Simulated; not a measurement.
Born–Oppenheimer molecular dynamics of CH₁₀GeSi (13 atoms, charge 0, multiplicity 1). It starts at the highest image of a converged band. Of that band: Neighbouring images differ by up to 3.6 eV, so the band resolves the path poorly. A vibrational analysis at the climbing image gives one clearly imaginary mode, 1809i cm⁻¹: a first-order saddle point.

These are results of RKS B3LYP/def2-SVP, not measurements.

| Item | Value |
| --- | --- |
| ensemble | NVE (velocity Verlet) |
| time step | 0.5 fs |
| steps asked | 200 |
| starting velocities drawn for | 100 K |
| seed | 3377 |

Frames 0.5 fs apart, positions in Å, forces in eV/Å.

Velocities at 45 fs (Å/ps):

```
Ge -0.60 -6.74 0.16
H 74.45 99.04 45.78
H 22.00 -4.23 56.72
C 4.65 -2.57 7.63
H -0.80 20.00 -2.92
H -7.79 -14.77 14.17
H 29.15 -13.75 10.15
H 25.40 -1.89 -14.75
Si -8.03 9.91 -8.55
H 0.91 20.14 -3.45
H -11.82 26.76 -27.17
H 6.18 -0.25 17.51
H 73.93 109.19 39.90
```

```xyz
13
Properties=species:S:1:pos:R:3:forces:R:3 time_fs=45 energy_less_start_eV=-2.797 T=2068
Ge 0.130 -0.271 -0.468 0.17 0.69 0.23
H 3.557 3.721 1.946 -0.72 -1.96 -0.48
H 1.361 0.503 -1.107 -0.11 -0.57 0.26
C -1.035 1.414 -0.131 0.95 -0.40 -0.40
H -1.706 1.446 -1.022 0.17 0.17 0.58
H -1.580 1.483 0.820 -0.13 -0.18 -0.12
H -0.287 2.252 -0.178 -0.66 -0.51 -0.01
H -0.472 -1.040 -1.668 -0.16 -0.10 0.03
Si 1.092 -1.961 1.184 -0.16 1.23 -0.83
H 1.407 -3.177 0.382 -0.01 -0.05 0.10
H 2.338 -1.221 1.535 0.15 -0.25 0.16
H 0.358 -2.283 2.432 -0.19 -0.04 -0.01
H 3.278 2.956 1.756 0.72 1.96 0.48
13
Properties=species:S:1:pos:R:3:forces:R:3 time_fs=45.5 energy_less_start_eV=-2.817 T=2082
Ge 0.129 -0.275 -0.468 0.13 0.70 0.26
H 3.594 3.769 1.968 -0.65 -1.77 -0.45
H 1.372 0.500 -1.079 -0.11 -0.56 0.22
C -1.032 1.413 -0.128 0.82 -0.37 -0.42
H -1.706 1.456 -1.023 0.28 0.15 0.71
H -1.584 1.476 0.827 -0.01 -0.15 -0.27
H -0.273 2.245 -0.173 -0.75 -0.54 0.02
H -0.460 -1.041 -1.675 -0.16 -0.09 0.02
Si 1.088 -1.956 1.179 -0.22 1.24 -0.63
H 1.408 -3.167 0.380 0.00 -0.12 0.06
H 2.332 -1.208 1.521 0.14 -0.26 0.17
H 0.361 -2.283 2.441 -0.12 -0.01 -0.14
H 3.316 3.013 1.777 0.65 1.77 0.45
13
Properties=species:S:1:pos:R:3:forces:R:3 time_fs=46 energy_less_start_eV=-2.849 T=2103
Ge 0.129 -0.278 -0.468 0.09 0.72 0.28
H 3.628 3.812 1.989 -0.50 -1.36 -0.35
H 1.382 0.496 -1.050 -0.10 -0.54 0.17
C -1.030 1.411 -0.124 0.69 -0.37 -0.41
H -1.706 1.467 -1.022 0.36 0.13 0.79
H -1.588 1.468 0.833 0.10 -0.13 -0.41
H -0.261 2.236 -0.168 -0.81 -0.54 0.06
H -0.447 -1.042 -1.683 -0.16 -0.07 0.01
Si 1.084 -1.951 1.175 -0.28 1.23 -0.43
H 1.408 -3.157 0.379 0.02 -0.19 0.02
H 2.326 -1.195 1.508 0.14 -0.26 0.18
H 0.364 -2.283 2.449 -0.05 0.02 -0.27
H 3.355 3.074 1.798 0.51 1.36 0.35
13
Properties=species:S:1:pos:R:3:forces:R:3 time_fs=46.5 energy_less_start_eV=-2.878 T=2123
Ge 0.129 -0.281 -0.468 0.04 0.72 0.30
H 3.662 3.851 2.010 -0.26 -0.70 -0.19
H 1.393 0.490 -1.020 -0.09 -0.51 0.12
C -1.027 1.410 -0.120 0.55 -0.42 -0.38
H -1.704 1.478 -1.019 0.40 0.10 0.83
H -1.592 1.459 0.839 0.20 -0.11 -0.52
H -0.251 2.226 -0.163 -0.81 -0.48 0.09
H -0.436 -1.043 -1.690 -0.15 -0.06 0.02
Si 1.080 -1.946 1.171 -0.33 1.22 -0.24
H 1.409 -3.148 0.377 0.03 -0.26 -0.02
H 2.321 -1.183 1.496 0.13 -0.27 0.19
H 0.366 -2.283 2.457 0.02 0.06 -0.39
H 3.396 3.138 1.821 0.27 0.70 0.19
13
Properties=species:S:1:pos:R:3:forces:R:3 time_fs=47 energy_less_start_eV=-2.889 T=2131
Ge 0.129 -0.285 -0.468 -0.01 0.72 0.31
H 3.695 3.889 2.030 0.07 0.18 0.05
H 1.403 0.484 -0.990 -0.07 -0.48 0.07
C -1.024 1.408 -0.117 0.42 -0.50 -0.33
H -1.702 1.489 -1.014 0.41 0.07 0.82
H -1.595 1.451 0.843 0.28 -0.08 -0.60
H -0.243 2.215 -0.158 -0.77 -0.39 0.12
H -0.424 -1.045 -1.697 -0.14 -0.04 0.02
Si 1.075 -1.940 1.166 -0.37 1.20 -0.07
H 1.409 -3.139 0.376 0.04 -0.31 -0.05
H 2.317 -1.172 1.484 0.12 -0.28 0.20
H 0.369 -2.283 2.464 0.07 0.09 -0.49
H 3.437 3.204 1.844 -0.07 -0.18 -0.05
13
Properties=species:S:1:pos:R:3:forces:R:3 time_fs=47.5 energy_less_start_eV=-2.872 T=2119
Ge 0.128 -0.288 -0.468 -0.07 0.72 0.31
H 3.728 3.928 2.050 0.46 1.20 0.34
H 1.413 0.476 -0.960 -0.05 -0.45 0.02
C -1.021 1.407 -0.113 0.30 -0.63 -0.28
H -1.699 1.500 -1.008 0.39 0.04 0.76
H -1.598 1.442 0.845 0.34 -0.06 -0.63
H -0.237 2.203 -0.152 -0.68 -0.26 0.15
H -0.413 -1.047 -1.704 -0.12 -0.01 0.03
Si 1.071 -1.935 1.162 -0.39 1.17 0.09
H 1.410 -3.131 0.374 0.05 -0.35 -0.08
H 2.312 -1.162 1.472 0.11 -0.28 0.21
H 0.371 -2.283 2.469 0.11 0.11 -0.58
H 3.478 3.270 1.867 -0.45 -1.20 -0.33
13
Properties=species:S:1:pos:R:3:forces:R:3 time_fs=48 energy_less_start_eV=-2.838 T=2096
Ge 0.128 -0.291 -0.468 -0.13 0.72 0.30
H 3.762 3.969 2.071 0.81 2.11 0.61
H 1.423 0.467 -0.930 -0.03 -0.41 -0.03
C -1.018 1.405 -0.110 0.19 -0.78 -0.22
H -1.694 1.512 -0.999 0.34 0.01 0.66
H -1.600 1.433 0.846 0.38 -0.04 -0.62
H -0.232 2.190 -0.146 -0.56 -0.10 0.18
H -0.402 -1.048 -1.712 -0.11 0.01 0.04
Si 1.067 -1.929 1.157 -0.39 1.12 0.22
H 1.411 -3.124 0.372 0.06 -0.38 -0.09
H 2.308 -1.152 1.461 0.10 -0.29 0.22
H 0.374 -2.283 2.474 0.14 0.13 -0.65
H 3.518 3.333 1.889 -0.81 -2.11 -0.60
13
Properties=species:S:1:pos:R:3:forces:R:3 time_fs=48.5 energy_less_start_eV=-2.816 T=2082
Ge 0.128 -0.294 -0.468 -0.19 0.71 0.29
H 3.799 4.015 2.093 1.00 2.59 0.76
H 1.433 0.457 -0.900 -0.01 -0.38 -0.08
C -1.015 1.403 -0.106 0.11 -0.96 -0.15
H -1.689 1.523 -0.989 0.26 -0.01 0.52
H -1.601 1.424 0.846 0.40 -0.02 -0.57
H -0.229 2.177 -0.139 -0.39 0.09 0.20
H -0.392 -1.050 -1.719 -0.10 0.03 0.05
Si 1.063 -1.924 1.153 -0.38 1.06 0.32
H 1.411 -3.118 0.370 0.06 -0.39 -0.10
H 2.304 -1.143 1.451 0.09 -0.29 0.22
H 0.378 -2.282 2.476 0.16 0.15 -0.70
H 3.556 3.390 1.909 -1.00 -2.59 -0.76
13
Properties=species:S:1:pos:R:3:forces:R:3 time_fs=49 energy_less_start_eV=-2.829 T=2090
Ge 0.127 -0.298 -0.467 -0.25 0.71 0.28
H 3.837 4.068 2.117 0.95 2.42 0.73
H 1.442 0.447 -0.870 0.01 -0.34 -0.13
C -1.012 1.401 -0.103 0.05 -1.16 -0.10
H -1.684 1.534 -0.977 0.16 -0.02 0.34
H -1.601 1.415 0.844 0.38 0.00 -0.48
H -0.227 2.164 -0.132 -0.21 0.28 0.23
H -0.382 -1.052 -1.726 -0.08 0.05 0.07
Si 1.059 -1.918 1.149 -0.35 0.99 0.39
H 1.413 -3.113 0.368 0.05 -0.39 -0.10
H 2.300 -1.134 1.440 0.08 -0.29 0.23
H 0.381 -2.281 2.477 0.17 0.16 -0.73
H 3.592 3.442 1.928 -0.95 -2.42 -0.73
13
Properties=species:S:1:pos:R:3:forces:R:3 time_fs=49.5 energy_less_start_eV=-2.867 T=2116
Ge 0.127 -0.301 -0.467 -0.30 0.72 0.25
H 3.878 4.126 2.143 0.67 1.69 0.53
H 1.452 0.435 -0.841 0.02 -0.30 -0.18
C -1.009 1.399 -0.100 0.02 -1.35 -0.06
H -1.678 1.546 -0.965 0.03 -0.03 0.14
H -1.600 1.406 0.841 0.35 0.01 -0.34
H -0.225 2.152 -0.124 -0.02 0.48 0.25
H -0.371 -1.053 -1.732 -0.07 0.08 0.09
Si 1.054 -1.912 1.144 -0.31 0.89 0.44
H 1.414 -3.109 0.365 0.04 -0.37 -0.09
H 2.297 -1.126 1.431 0.07 -0.29 0.23
H 0.385 -2.279 2.477 0.16 0.17 -0.73
H 3.625 3.488 1.945 -0.67 -1.69 -0.52
13
Properties=species:S:1:pos:R:3:forces:R:3 time_fs=50 energy_less_start_eV=-2.898 T=2136
Ge 0.127 -0.304 -0.467 -0.35 0.72 0.22
H 3.920 4.189 2.170 0.28 0.70 0.22
H 1.462 0.423 -0.811 0.03 -0.26 -0.23
C -1.006 1.396 -0.097 0.04 -1.52 -0.03
H -1.671 1.557 -0.953 -0.10 -0.03 -0.08
H -1.598 1.397 0.838 0.29 0.02 -0.18
H -0.223 2.141 -0.116 0.16 0.65 0.28
H -0.362 -1.054 -1.739 -0.05 0.10 0.10
Si 1.050 -1.906 1.140 -0.25 0.79 0.46
H 1.415 -3.106 0.363 0.03 -0.33 -0.07
H 2.293 -1.119 1.422 0.06 -0.29 0.24
H 0.390 -2.277 2.474 0.15 0.17 -0.71
H 3.657 3.530 1.960 -0.28 -0.69 -0.22
13
Properties=species:S:1:pos:R:3:forces:R:3 time_fs=50.5 energy_less_start_eV=-2.898 T=2137
Ge 0.126 -0.307 -0.467 -0.39 0.74 0.19
H 3.963 4.253 2.198 -0.11 -0.26 -0.09
H 1.472 0.410 -0.783 0.04 -0.23 -0.27
C -1.003 1.393 -0.093 0.11 -1.66 -0.04
H -1.666 1.568 -0.940 -0.22 -0.02 -0.28
H -1.595 1.388 0.834 0.21 0.02 0.01
H -0.221 2.131 -0.107 0.31 0.78 0.30
H -0.352 -1.055 -1.745 -0.04 0.12 0.12
Si 1.046 -1.900 1.136 -0.18 0.67 0.46
H 1.416 -3.103 0.360 0.01 -0.28 -0.04
H 2.290 -1.113 1.414 0.05 -0.29 0.24
H 0.394 -2.275 2.470 0.12 0.16 -0.68
H 3.688 3.570 1.975 0.11 0.26 0.09
```

Of the whole run (100 fs, mean temperature of the second half 2031 K): The conserved energy stayed within 0.2 meV per atom of its start (net change -0.11 meV per atom), so the integration is sound. The kinetic energy rose, since the run started high on the potential surface and went downhill. It ends in pieces (CH8GeSi + H2), so much of that is their flight and rotation, not heat. A run of 0.1 ps of so small a system gives no equilibrium averages. The orbitals stay closed-shell, which can raise the energy where a bond breaks towards radicals; this wasn't checked here.

The run took 2.1 min on 4 threads of AMD EPYC 9R45 96-Core Processor (Zen 5) (shared host), peak memory 0.29 GiB.
